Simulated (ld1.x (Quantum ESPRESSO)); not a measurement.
## LDA (PZ) ultrasoft dataset for Am (Z = 95), scalar-relativistic all-electron reference.

```
Element                 : Am (Z = 95)
Generator               : ld1.x (Quantum ESPRESSO) 7.5
Type                    : ultrasoft
Functional              : LDA (PZ)
Relativity              : scalar-relativistic
Frozen core             : [Xe] 4f14 5d10
Valence charge          : 17
Reference configuration : 5f6.5 6s2 6p6 6d0.5 7s2 7p0
Partial waves           : 6s (bound): rcut 1.80, rcutus 1.95 bohr; 7s (bound): rcut 1.80, rcutus 1.95 bohr; 6p (bound): rcut 2.50, rcutus 3.10 bohr; 7p (bound, empty): rcut 2.50, rcutus 3.10 bohr; 6d (bound): rcut 2.10, rcutus 2.60 bohr; 6d channel at 3 Ry: rcut 2.10, rcutus 2.60 bohr; 5f (bound): rcut 0.80, rcutus 1.00 bohr; 5f channel at 0.85 Ry: rcut 0.80, rcutus 1.00 bohr
Local potential         : all-electron potential smoothed inside 2.00 bohr (lloc = -1)
Core correction         : Bessel-smoothed model core inside 0.65 bohr
Augmentation charge     : PSQ, radius 0.60 bohr
```

All-electron outer shells of the reference configuration (LDA (PZ), scalar-relativistic, ld1.x):

```
shell  level (eV)  outermost node (bohr)  outermost maximum (bohr)
   5p     -235.02                   0.39                      0.67
   5d     -113.38                   0.41                      0.75
   6s      -52.66                   0.73                      1.26
   6p      -24.27                   0.83                      1.52
   7s       -4.38                   1.65                      3.31
   5f       -4.38                   0.41                      0.95
   6d       -1.82                   1.00                      2.36
   7p       -1.12                   2.12                      4.93
```

**Question.** Is a potential produced?

**Answer.** No. ld1.x (Quantum ESPRESSO) 7.5 stopped with "find_q: too many iterations": no Bessel wave vectors were found that match the logarithmic derivative at the chosen radius.

Run time: the calculation behind this lasted 0.88 s of wall time on one thread (processor not recorded).
